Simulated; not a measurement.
Kinetic energies: the exact non-interacting value of the Kohn-Sham orbitals and orbital-free approximations, as 100 (|E| - |E exact|)/|E exact|, negative where the magnitude is too small. Species: Ca10+ [Ne]; He [He]; Be3+ 1s1; Sr+ [Kr] 5s1. All-electron calculation, non-relativistic Kohn-Sham, PBE, spin-polarised, spherical densities, point nucleus. Program: a radial shooting solver on a logarithmic mesh with Libxc functionals. Every spin shell is full or empty, so the densities are truly spherical. Functionals are evaluated on that one density, not self-consistently.

functional         Ca10+       He     Be3+      Sr+
exact (hartree)  640.138  2.85595  7.97452  3131.10
Thomas-Fermi       -6.83   -11.25    -8.41    -5.76
von Weizsacker    -39.62    0.00    0.00   -54.47
TF + vW/5          +5.25    +8.75   +11.59    +3.35
LC94               +0.52    -0.44    +2.20    +0.06
APBEK              +0.62    -0.51    +2.05    +0.13
revAPBEK           +0.98    +0.38    +2.94    +0.34
Perdew 92          -0.10    -0.11    +2.72    -0.69
Pearson            -1.20    -4.91    -2.38    -1.02
LKT               +31.06   +58.84   +62.51   +21.34
DePristo-Kress     +0.54    -0.41    +2.82    -0.06
Ernzerhof          +0.69    +3.08    +6.58    -0.37

Run times: 4 timed runs behind this needed 0.04 to 0.15 s of wall time each, on one thread (processor not recorded).
